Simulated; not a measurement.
`OB[CH2][AlH2]` + H₂S → `[AlH2][SH]` + `CBO` at 500 K and 1 bar (ligand exchange at the Al–C bond).

Computed with an electronic-structure code on PBE0-D4/def2-TZVP structures; ΔE is electronic, products minus reactants. CCSD(T)/CBS is the MP2 limit (def2-TZVPP, def2-QZVPP) plus CCSD(T) − MP2 in def2-TZVPP, frozen cores. This one scheme is used for every species. Each species was taken in one conformer, which may not be the lowest.

```tsv
species	CCSD(T)/CBS energy (Eh)	H − E (kJ/mol)	S (J/(mol·K))
`OB[CH2][AlH2]`	-383.69129	221.4	394.7
H₂S	-398.97279	57.0	224.0
`[AlH2][SH]`	-641.61836	86.7	303.7
`CBO`	-141.08489	198.4	313.3
```

H − E and S are ideal-gas, rigid-rotor, harmonic terms from PBE0-D4/def2-TZVP, for one conformer and one mirror image of each species. 1 Eh = 2625.50 kJ/mol, R = 8.31446 J/(mol·K).

Q: By hand: ΔE, ΔH, ΔS and ΔG.

A: ΔE = (-641.61836) + (-141.08489) − (-383.69129) − (-398.97279) = -0.03917 Eh = -102.8 kJ/mol. Δ(H − E) = 86.7 + 198.4 − 221.4 − 57.0 = 6.7, so ΔH = -96.1 kJ/mol. ΔS = 303.7 + 313.3 − 394.7 − 224.0 = -1.7 J/(mol·K). ΔG = -96.1 − 500 × (-1.7)/1000 = -95.2 kJ/mol.

Q: By hand: the equilibrium constant, and the temperature at which ΔG would vanish if ΔH and ΔS stayed fixed.

A: log₁₀ K = −ΔG/(RT ln 10) = 9.9. ΔG = 0 at ΔH/ΔS = 56529 K, far beyond where these terms or the molecules hold.

The number of gas molecules stays the same, so ΔS is small and ΔH decides. A doubt of 5 kJ/mol in ΔE shifts log₁₀ K by 0.5 here. Other conformers and mirror images would add mixing entropy, several J/(mol·K) or more a flexible species. These are equilibria of isolated gas molecules and say nothing of rates. Largest T1 diagnostic: 0.012 (customary marks: 0.02 for closed shells, 0.045 for open ones).

Wall-clock times of runs on species here (3 to 10 atoms): PBE0-D4/def2-TZVPP single point (4 runs), 0.25 to 3.6 s each; PBE0-D4/def2-TZVP relaxation (4 runs), 0.6 to 91 s each; CCSD(T)/def2-TZVPP single point (4 runs), 0.3 to 98 s each; MP2/def2-QZVPP single point (2 runs), 9 to 27 s each; CCSD(T)/def2-QZVPP single point (2 runs), 8 to 59 s each; PBE0-D4/def2-TZVP vibrational analysis (4 runs), 2.9 s to 2.6 min each. They ran on 2 threads of Arm Neoverse V1 (where recorded). Some hosts were shared with other jobs. The program was a development build.
